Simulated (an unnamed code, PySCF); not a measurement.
Torsion H5–C1–O2–Se3 in CH5NOSe (SMILES CO[Se]N); at each angle all else is relaxed with GFN2-xTB, and the levels are single points there.
Geometry at 60° (charge 0, multiplicity 1):
```xyz
9

C     -1.5040    -0.0232     0.3448
O     -0.8361     0.6854    -0.6667
Se    -0.0534     2.3003    -0.2477
N      1.6529     1.8275     0.1369
H     -2.3326     0.5505     0.7682
H     -0.8290    -0.3211     1.1542
H     -1.8996    -0.9211    -0.1330
H      1.7575     1.2714     0.9782
H      2.1315     1.3830    -0.6380
```
Energies count from the point at 60°.

Frozen-core correlation. Filled d and f shells under p-block atoms count as core. CBS: X⁻³ extrapolation of the correlation energy, Hartree–Fock from the larger set. Rows in 6-31G* carry no dispersion term and start afresh at each structure (6-31G* with six Cartesian d functions); the Pople sets are all-electron and without relativity.

Run with the unnamed code with Gaussian orbitals; PySCF for 6-31G* rows, the dispersion terms. Values without a source in brackets are computed.

Energies in kJ/mol.

```tsv
dihedral (°)	HF/cc-pVTZ	r2SCAN-D4/def2-TZVPP	PBE0/def2-TZVPP	M06-2X/6-31G*	SCS-MP2/cc-pVDZ	MP2/CBS(cc-pVTZ, cc-pVQZ) + ΔCCSD(T)/cc-pVTZ
0	4.2	4.7	3.7	5.0	5.9	4.2
20	2.5	3.1	2.3	3.3	4.0	2.6
40	0.5	0.8	0.4	0.9	1.1	0.5
60	0.0	0.0	0.0	0.0	0.0	0.0
80	1.9	1.8	1.6	1.9	2.1	1.8
100	4.0	4.2	3.5	4.5	5.2	3.9
120	4.2	4.7	3.8	5.0	6.0	4.2
```
